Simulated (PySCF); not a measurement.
Atomic charges against the basis set

Species: C3H11FSi2.
Numbering: `[F:1][CH2:2][SiH2:3][CH2:4][CH2:5][SiH3:6]` (hydrogens: H7, H8 on C2; H9, H10 on Si3; H11, H12 on C4; H13, H14 on C5; H15, H16, H17 on Si6)

PBE0 throughout (PySCF), one geometry, spherical d and f functions. One conformer (not necessarily the lowest) at the PBE0-D3(BJ)/def2-SVP geometry, without solvent, vibrations or thermal averaging. Atoms taken as equivalent share a column and are averaged. The first 7 of 11 kinds of atom are listed.

Mulliken charges (e):

```tsv
basis	functions	F1	C2	Si3	C4	C5	Si6	H7/H8
STO-3G	49	-0.121	-0.206	+0.607	-0.303	-0.300	+0.537	+0.065
6-31G	84	-0.344	-0.283	+0.703	-0.626	-0.630	+0.541	+0.180
pcSseg-0	84	-0.379	-0.536	+0.913	-0.960	-0.955	+0.567	+0.246
6-31G*	114	-0.340	-0.185	+0.483	-0.557	-0.558	+0.361	+0.172
def2-SVP	147	-0.288	+0.013	+0.428	-0.304	-0.307	+0.362	+0.062
cc-pVDZ	147	-0.250	+0.042	+0.288	-0.218	-0.211	+0.225	+0.053
pcSseg-1	171	-0.342	-0.144	+0.618	-0.551	-0.539	+0.491	+0.130
6-311+G(2d,p)	244	-0.243	-0.358	+0.650	-0.496	-0.607	+0.386	+0.156
aug-cc-pVDZ	245	-0.450	+0.685	-0.051	+0.480	+0.346	-0.554	-0.292
def2-TZVP	264	-0.233	-0.088	+0.209	-0.345	-0.347	+0.161	+0.115
```

IAO charges (e):

```
        basis  functions      F1      C2     Si3      C4      C5     Si6   H7/H8
       STO-3G         49  -0.147  -0.339  +0.741  -0.497  -0.501  +0.640  +0.116
        6-31G         84  -0.299  -0.252  +0.622  -0.511  -0.504  +0.444  +0.152
     pcSseg-0         84  -0.289  -0.262  +0.632  -0.523  -0.518  +0.439  +0.151
       6-31G*        114  -0.310  -0.232  +0.735  -0.524  -0.518  +0.573  +0.140
     def2-SVP        147  -0.314  -0.229  +0.749  -0.521  -0.515  +0.590  +0.140
      cc-pVDZ        147  -0.314  -0.231  +0.731  -0.522  -0.516  +0.568  +0.142
     pcSseg-1        171  -0.322  -0.235  +0.755  -0.530  -0.524  +0.591  +0.143
6-311+G(2d,p)        244  -0.332  -0.243  +0.766  -0.540  -0.534  +0.602  +0.150
  aug-cc-pVDZ        245  -0.331  -0.233  +0.736  -0.529  -0.523  +0.570  +0.149
    def2-TZVP        264  -0.330  -0.242  +0.776  -0.543  -0.537  +0.611  +0.148
```

Hirshfeld charges (e):

| basis | functions | F1 | C2 | Si3 | C4 | C5 | Si6 | H7/H8 |
| --- | --- | --- | --- | --- | --- | --- | --- | --- |
| STO-3G | 49 | -0.093 | -0.024 | +0.361 | -0.094 | -0.092 | +0.341 | +0.004 |
| 6-31G | 84 | -0.136 | -0.052 | +0.300 | -0.136 | -0.133 | +0.277 | +0.046 |
| pcSseg-0 | 84 | -0.131 | -0.053 | +0.336 | -0.138 | -0.136 | +0.305 | +0.039 |
| 6-31G* | 114 | -0.122 | -0.055 | +0.295 | -0.137 | -0.135 | +0.278 | +0.045 |
| def2-SVP | 147 | -0.119 | -0.064 | +0.331 | -0.148 | -0.145 | +0.309 | +0.043 |
| cc-pVDZ | 147 | -0.110 | -0.066 | +0.322 | -0.145 | -0.143 | +0.301 | +0.041 |
| pcSseg-1 | 171 | -0.124 | -0.066 | +0.335 | -0.153 | -0.151 | +0.310 | +0.044 |
| 6-311+G(2d,p) | 244 | -0.127 | -0.069 | +0.334 | -0.160 | -0.158 | +0.311 | +0.046 |
| aug-cc-pVDZ | 245 | -0.122 | -0.075 | +0.334 | -0.164 | -0.162 | +0.308 | +0.046 |
| def2-TZVP | 264 | -0.121 | -0.072 | +0.328 | -0.158 | -0.157 | +0.305 | +0.046 |

ESP-fitted charges (e):

| basis | functions | F1 | C2 | Si3 | C4 | C5 | Si6 | H7/H8 |
| --- | --- | --- | --- | --- | --- | --- | --- | --- |
| STO-3G | 49 | -0.103 | -0.151 | +0.357 | -0.133 | -0.222 | +0.311 | +0.066 |
| 6-31G | 84 | -0.269 | +0.032 | +0.293 | -0.093 | -0.250 | +0.332 | +0.076 |
| pcSseg-0 | 84 | -0.255 | -0.080 | +0.403 | -0.129 | -0.384 | +0.397 | +0.102 |
| 6-31G* | 114 | -0.195 | -0.087 | +0.301 | -0.102 | -0.193 | +0.266 | +0.093 |
| def2-SVP | 147 | -0.221 | -0.015 | +0.268 | -0.049 | -0.203 | +0.261 | +0.076 |
| cc-pVDZ | 147 | -0.208 | -0.024 | +0.245 | -0.048 | -0.169 | +0.209 | +0.077 |
| pcSseg-1 | 171 | -0.230 | -0.065 | +0.359 | -0.069 | -0.219 | +0.338 | +0.090 |
| 6-311+G(2d,p) | 244 | -0.225 | -0.050 | +0.249 | -0.005 | -0.195 | +0.237 | +0.090 |
| aug-cc-pVDZ | 245 | -0.219 | -0.046 | +0.252 | -0.003 | -0.201 | +0.250 | +0.087 |
| def2-TZVP | 264 | -0.215 | -0.053 | +0.266 | -0.002 | -0.182 | +0.245 | +0.087 |

Some averages cover members that differ in this geometry, most widely: H7/H8, Mulliken in aug-cc-pVDZ -0.341 to -0.242 e.

Which scheme is steadiest as the basis changes?

Largest range over the bases for any column: Hirshfeld 0.07 e, IAO 0.20 e, ESP-fitted 0.22 e, Mulliken 1.44 e. Hirshfeld charges move least and Mulliken charges most, counted in e. Without the minimal STO-3G basis the ranges are Hirshfeld 0.04, IAO 0.17, ESP-fitted 0.22, Mulliken 1.44 e.

How much do the charges still move between the two largest bases, aug-cc-pVDZ and def2-TZVP?

At most, over all atoms: Mulliken 0.824 e, IAO 0.041 e, Hirshfeld 0.006 e, ESP-fitted 0.019 e.

What do the same runs give for the total energy, the frontier levels and the dipole moment?

| basis | energy (Eh) | HOMO (eV) | LUMO (eV) | μ (D) |
| --- | --- | --- | --- | --- |
| STO-3G | -789.7513 | -4.47 | 7.55 | 0.93 |
| 6-31G | -799.1016 | -7.85 | 0.93 | 1.85 |
| pcSseg-0 | -798.0597 | -8.17 | 0.85 | 1.87 |
| 6-31G* | -799.2105 | -7.72 | 0.87 | 1.52 |
| def2-SVP | -798.9125 | -7.89 | 0.83 | 1.54 |
| cc-pVDZ | -799.2587 | -7.80 | 0.86 | 1.48 |
| pcSseg-1 | -799.2151 | -7.96 | 0.56 | 1.68 |
| 6-311+G(2d,p) | -799.3464 | -7.93 | -0.09 | 1.61 |
| aug-cc-pVDZ | -799.2803 | -7.90 | -0.18 | 1.56 |
| def2-TZVP | -799.3667 | -7.89 | 0.35 | 1.54 |

The dipole is fixed by the density alone, so its range of 0.94 D shows that the density itself changes with the basis, not only its division among atoms.

Run times: 10 timed runs behind this (inputs of 17 atoms) needed 3.5 to 42 s of wall time each (median 16 s), on one thread (processor not recorded). Of these: PBE0/STO-3G NMR shielding, 3.5 s; PBE0/pcSseg-0 NMR shielding, 8.6 s; PBE0/def2-SVP NMR shielding, 13 s; PBE0/cc-pVDZ NMR shielding, 19 s; PBE0/6-311+G(2d,p) NMR shielding, 28 s; PBE0/aug-cc-pVDZ NMR shielding, 42 s. Each time covers all that its run computed.
